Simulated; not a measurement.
# Match the barriers

Saddle point of CH2BrF2 (charge -1), singlet ([CH₂F₂ ([F][CH2][F]) + Br]⁻ → [CH₂BrF ([F][CH2][Br]) + F]⁻; bonds formed: C2–Br4; bonds broken: F1–C2), PBE0-D4/def2-TZVPD structure:

```
6
angstrom
F -0.1037 -2.0619 0.3710
C -0.0080 0.1296 -0.0573
F -0.5419 0.0334 -1.2702
Br 0.3641 2.2315 0.1862
H 0.9864 -0.2732 0.0232
H -0.6969 -0.0594 0.7473
```

Computed with an electronic-structure code (basis: def2-TZVPPD, with def2-QZVPPD for the basis limit); correlated methods freeze the cores. Filled d shells of the heavier atoms are correlated. The def2 sets are not built for correlating such inner shells, so the correlated values are less sure here. Extrapolation: Hartree–Fock as exp(−7.88 √X), correlation as X^−2.97. Four methods, as single points on the PBE0-D4 structures, gave these electronic barriers from the start structure: 32.33, 40.56, 45.93, 57.51 kcal/mol.

Task: The methods were, in alphabetical order, BHLYP-D4, HF, PBE-D4, PBE0-D4. Which gave which? (Judge from chemistry; the calculation decides.)

Result: The calculation gives: PBE-D4 32.33; PBE0-D4 40.56; BHLYP-D4 45.93; HF 57.51 kcal/mol. For comparison, CCSD(T) at an estimated basis limit (MP2 extrapolated from triple and quadruple zeta, plus CCSD(T) − MP2 in triple zeta) gives 42.42 kcal/mol.

No T1 diagnostic of these runs exceeds 0.015.

Labels in which every atom is bracketed show which atoms are joined, not bond orders.

For scale, one of the runs: CCSD(T)/def2-TZVPPD, 208 basis functions, launched by `dft run in.yaml --threads 4 --pin off --events-out ev --progress --plain --max-ram 9574MiB`. The run took 88 s on 4 CPU threads of a Oxide Virtual Turin-like (shared host), with 3.1 GiB of host memory at its peak.
